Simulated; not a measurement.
Rn, configuration [Hg] 6p5 7p1 (not the ground configuration). Method: Dirac Kohn-Sham, PBE, spin-unpolarised, spherical densities, finite nucleus; open shells are shared between the two j in proportion to 2j + 1; Fermi nuclear charge, rms radius 5.6915 fm; computed with a radial shooting solver on a logarithmic mesh with Libxc functionals.

Normalised radial functions P(r) = r R(r) (large component), r in bohr:

```
   r/bohr * 6s1/2, o 6p1/2, + 6p3/2 (the largest magnitude, 0.864, reaches the edge; | marks zero, & curves that meet)
 0.003787                             +o *
 0.006319                             |& *
  0.01054                             |+&
  0.01759                             *  &
  0.02936                         *   |   &
  0.04899                         *   | o+
  0.08174                         o + |  *
   0.1364                        +o   |     *
   0.2276                      *      |   + o
   0.3798                          *  | o  +
   0.6337                 o +         |              *
    1.057                  *         +|    o
    1.764  *                          |                    +   o
    2.944                  *          |              o  +
    4.912                            *|  o +
    8.197                             &
    13.68                             &
    22.82                             &
```

6s1/2: eigenvalue -26.861 eV, 5 radial nodes at r = 0.0173, 0.0703, 0.181, 0.403, 0.906 bohr, <r> = 1.84 bohr, 90 % of the charge inside 2.65 bohr. 6p1/2: eigenvalue -15.143 eV, 4 radial nodes at r = 0.0585, 0.173, 0.407, 0.966 bohr, <r> = 2.15 bohr, 90 % of the charge inside 3.15 bohr. 6p3/2: eigenvalue -11.208 eV, 4 radial nodes at r = 0.0677, 0.191, 0.448, 1.07 bohr, <r> = 2.45 bohr, 90 % of the charge inside 3.60 bohr.

Timing: the calculation behind this took 0.31 s of wall time on one thread (processor not recorded).
